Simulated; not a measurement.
`C=CB(N)CF` and `C=CB(N)[SiH3]` differ in one atom or group.

PBE0-D4/def2-TZVP geometries, multiplicity 1. Each molecule was computed in one conformer, which needn't be the lowest.

| property | `C=CB(N)CF` |
| --- | --- |
| HOMO–LUMO gap (PBE/def2-TZVPP) / eV | 4.69 |
| LUMO energy (PBE0/def2-TZVPP) / eV | -0.78 |
| LUMO energy (B3LYP/def2-TZVPP) / eV | -0.99 |
| HOMO energy (ωB97M-V/def2-TZVPP) / eV | -9.87 |
| size of the dipole moment (B3LYP/def2-TZVPP) / D | 3.12 |
| LUMO energy (ωB97M-V/def2-TZVPP) / eV | 1.29 |

Question: What does the change do to each property? (Best estimate.)

Answer: Computed: 
```json
{"property": "HOMO–LUMO gap (PBE/def2-TZVPP) / eV", "`C=CB(N)[SiH3]`": "4.42", "shift": "-0.27"}
{"property": "LUMO energy (PBE0/def2-TZVPP) / eV", "`C=CB(N)[SiH3]`": "-0.97", "shift": "-0.19"}
{"property": "LUMO energy (B3LYP/def2-TZVPP) / eV", "`C=CB(N)[SiH3]`": "-1.16", "shift": "-0.17"}
{"property": "HOMO energy (ωB97M-V/def2-TZVPP) / eV", "`C=CB(N)[SiH3]`": "-9.61", "shift": "0.26"}
{"property": "size of the dipole moment (B3LYP/def2-TZVPP) / D", "`C=CB(N)[SiH3]`": "2.26", "shift": "-0.86"}
{"property": "LUMO energy (ωB97M-V/def2-TZVPP) / eV", "`C=CB(N)[SiH3]`": "1.04", "shift": "-0.25"}
```

With PBE0 the HOMO rises by 0.16 eV and the LUMO falls by 0.19 eV, so the gap narrows by about 0.35 eV. PBE moves the HOMO by 0.10 eV and ωB97M-V by 0.26 eV. Dipoles are sizes alone; their direction can turn.

B3LYP here is the variant with VWN-RPA as its local correlation; programs differ in this.

Positive LUMOs are unbound, so they and the gaps depend on the basis.

Wall-clock times of runs on species here (13 atoms): PBE0-D4/def2-TZVPP single point (2 runs), 3.2 to 3.5 s each; wB97M-V/def2-TZVPP single point (2 runs), 13 s each; PBE0-D4/def2-TZVP relaxation (2 runs), 38 to 73 s each. They ran on 4 threads of Arm Neoverse V1 or Intel Xeon Platinum 8375C. The hosts were shared with other jobs. The program was a development build.
